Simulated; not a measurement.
The bismuth ion Bi2+, configuration [Hg] 6p1 (the NIST ground configuration). Calculated with a radial shooting solver on a logarithmic mesh with Libxc functionals: scalar-relativistic Kohn-Sham, PBE, spin-unpolarised, spherical densities, point nucleus.

Normalised radial functions P(r) = r R(r), r in bohr:

| r | 4d | 6s |
|---|---|---|
| 0.003195 | 0.0007 | 0.0760 |
| 0.005041 | 0.0025 | 0.0885 |
| 0.007954 | 0.0083 | 0.0875 |
| 0.01255 | 0.0269 | 0.0570 |
| 0.0198 | 0.0820 | -0.0152 |
| 0.03099 | 0.2218 | -0.1069 |
| 0.04889 | 0.5174 | -0.1305 |
| 0.07714 | 0.9119 | 0.0205 |
| 0.1217 | 0.9377 | 0.1956 |
| 0.192 | -0.0711 | -0.0075 |
| 0.3006 | -1.4694 | -0.2786 |
| 0.4742 | -1.5345 | 0.1414 |
| 0.7482 | -0.5631 | 0.3828 |
| 1.18 | -0.0648 | -0.3585 |
| 1.863 | -0.0016 | -0.8212 |
| 2.915 | 0.0000 | -0.4635 |
| 4.599 | 0.0000 | -0.0831 |
| 7.257 | 0.0000 | -0.0031 |

4d: eigenvalue -447.68 eV, 1 radial node at r = 0.188 bohr, <r> = 0.422 bohr, 90 % of the charge inside 0.628 bohr. 6s: eigenvalue -30.706 eV, 5 radial nodes at r = 0.0183, 0.0740, 0.190, 0.427, 0.983 bohr, <r> = 2.07 bohr, 90 % of the charge inside 2.98 bohr.

Cost: the run behind this needed 0.16 s (wall time) on one thread of Arm Neoverse V2. The host was shared with other jobs, which can slow a run.
